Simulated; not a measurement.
A set of 12 reactions (isomerisation), with CCSD(T)/CBS values in kJ/mol:

```
                                      reaction      ΔE
        `O/C=C(\Cl)[SiH2]O` → `CO[Si]1(Cl)CO1`  -109.3
                           `BC(O)OC` → `CCOBO`  -390.7
       `C=C(O)B([SiH3])Cl` → `C=C[SiH2]B(O)Cl`  -172.3
                   `COB[SiH3]` → `BC(O)[SiH3]`   130.4
      `[SiH3][CH](S)[SbH2]` → `SC[SiH2][SbH2]`   -55.7
              `O[Si]1(S)CO1` → `O=C(S)O[SiH3]`    96.1
`O[SiH2]O[SiH]1C=C1` → `O=CC1([SiH3])O[SiH2]1`   321.5
      `BN(C)[SiH2][SiH3]` → `C[SiH]([SiH3])BN`   -19.8
                           `CNC(C)F` → `CCNCF`    16.2
          `N[SiH2][AlH2]` → `[NH2][AlH][SiH3]`   -73.3
               `B[Si](C)(F)S` → `CSB(F)[SiH3]`    35.9
                   `CC[Si]CC` → `C1CC[SiH2]C1`  -166.5
```

Calculated with an electronic-structure code (gas phase, PBE0-D4/def2-TZVP geometries, no zero-point term in ΔE). CCSD(T)/CBS is the MP2 limit (def2-TZVPP, def2-QZVPP) plus CCSD(T) − MP2 in def2-TZVPP, frozen cores. DFT in def2-TZVPP. B3LYP here is the variant with VWN-RPA as its local correlation; programs differ in this. Elements past krypton have def2 core potentials. For Sb outer-core shells are correlated without core-valence functions, which leaves a few kJ/mol of doubt a bond. One conformer a species, not always the lowest. Close contacts that the SMILES don't draw, and that count in the energies: O···B 1.65 Å in `BC(O)OC`; S···B 2.10 Å in `B[Si](C)(F)S`.

Give the mean, mean absolute and largest difference (level minus CCSD(T)/CBS, kJ/mol) for: PBE-D4, r2SCAN-D4, PBE0-D4, B3LYP-D4, ωB97X-V, r2SCAN, PBE0, B3LYP, HF/def2-TZVPP, SCS-MP2/def2-TZVPP, HF/def2-QZVPP, SCS-MP2/def2-QZVPP, MP2/CBS(def2), CCSD/CBS(def2). (Best estimate.)

The calculation gave: 
```
             level  mean  mean absolute  largest
            PBE-D4  -4.3           14.6    -57.8
         r2SCAN-D4  -4.1            9.3    -23.9
           PBE0-D4  -4.0            8.8    -29.9
          B3LYP-D4  -2.8            7.8    -24.9
           ωB97X-V  -4.2            7.9    -24.1
            r2SCAN  -4.2            9.3    -23.1
              PBE0  -4.3            8.6    -26.7
             B3LYP  -3.5            8.8    -26.4
     HF/def2-TZVPP  -5.5           16.9    -40.8
SCS-MP2/def2-TZVPP  -1.4            4.6    -10.7
     HF/def2-QZVPP  -5.1           17.2    -39.4
SCS-MP2/def2-QZVPP  -0.6            4.2     -9.1
     MP2/CBS(def2)   0.5            6.6    -14.7
    CCSD/CBS(def2)  -0.2            3.0     10.0
```

The largest T1 diagnostic in the set is 0.016, for `O=CC1([SiH3])O[SiH2]1` (customary mark 0.02).

CCSD(T)/CBS is a level of theory with its own doubt, and the functionals carry their triple-zeta basis error, so these figures describe this set and don't rank the functionals.

Wall times of runs on species here (9 to 15 atoms): PBE-D4/def2-TZVPP single point (24 runs), 1.9 to 4.1 s each; r2SCAN-D4/def2-TZVPP single point (24 runs), 3.5 to 8 s each; B3LYP-D4/def2-TZVPP single point (24 runs), 3.3 to 9 s each; MP2/def2-QZVPP single point (24 runs), 13 to 54 s each; PBE0-D4/def2-TZVP relaxation (24 runs), 17 to 95 s each; CCSD(T)/def2-TZVPP single point (24 runs), 28 s to 18 min each. They ran on 2 to 4 threads of various AMD EPYC, Arm Neoverse and Intel Xeon processors (where recorded). Some hosts were shared, and the program was a development build.
